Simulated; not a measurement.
Values are calculated unless marked as measured or tabulated.
Pa20+, 71 electrons, occupied as [Xe] 4f14 5d3 (the NIST ground configuration).

Level of theory: non-relativistic Kohn-Sham, PBE, spin-polarised, spherical densities, point nucleus; open shells are filled with parallel spins first (spin-orbit coupling, left out, can overturn this in heavy ions); relativity is left out, which matters for an element this heavy (a radial shooting solver on a logarithmic mesh with Libxc functionals).

Energy parts (hartree):
part                       energy
total                 -24872.7102
kinetic                24868.4006
electron-nucleus      -57879.4261
Hartree                 8549.2586
exchange-correlation    -410.9432

Orbitals (lengths in bohr, moments of r in powers of bohr):
orbital,occ.,eigenvalue (hartree),<r>,<r^4>,<r^2>
1s up,1,-3624.501,0.01662,3.426e-07,0.0003689
1s down,1,-3624.500,0.01662,3.426e-07,0.0003689
2s up,1,-640.0942,0.06958,0.00005370,0.005670
2s down,1,-640.0615,0.06958,0.00005370,0.005670
2p up,3,-619.5581,0.05868,0.00003331,0.004164
2p down,3,-619.5328,0.05868,0.00003331,0.004164
3s up,1,-172.1814,0.1733,0.001732,0.03421
3s down,1,-172.1669,0.1733,0.001731,0.03420
3p up,3,-162.1755,0.1644,0.001504,0.03122
3p down,3,-162.1615,0.1644,0.001503,0.03121
3d up,5,-143.5107,0.1425,0.0009618,0.02364
3d down,5,-143.4887,0.1425,0.0009617,0.02364
4s up,1,-54.39597,0.3696,0.03336,0.1535
4s down,1,-54.37353,0.3695,0.03329,0.1534
4p up,3,-49.79484,0.3690,0.03431,0.1541
4p down,3,-49.77012,0.3689,0.03422,0.1540
4d up,5,-41.23258,0.3651,0.03562,0.1529
4d down,5,-41.20205,0.3650,0.03549,0.1528
4f up,7,-29.39951,0.3514,0.03594,0.1437
4f down,7,-29.36699,0.3510,0.03566,0.1433
5s up,1,-22.67289,0.7311,0.4790,0.5939
5s down,1,-22.50508,0.7304,0.4785,0.5930
5p up,3,-20.79736,0.7525,0.5457,0.6311
5p down,3,-20.62764,0.7521,0.5461,0.6307
5d up,3,-17.44350,0.8005,0.7217,0.7185
5d down,0,-17.27354,0.8009,0.7260,0.7197
6s up,0,-12.35792,1.266,4.155,1.774
6s down,0,-12.27262,1.269,4.192,1.783
6p up,0,-11.51457,1.313,4.845,1.913
6p down,0,-11.43297,1.316,4.891,1.921

The highest occupied level is 5d up at -474.66 eV. Summed over all electrons, <r^2> = 12.43 bohr^2, which gives a Langevin (diamagnetic) susceptibility term of -9.84 x 10^-6 cm^3/mol.

Time and hardware: the calculation behind this took 0.25 s (wall time) on one thread (processor not recorded).
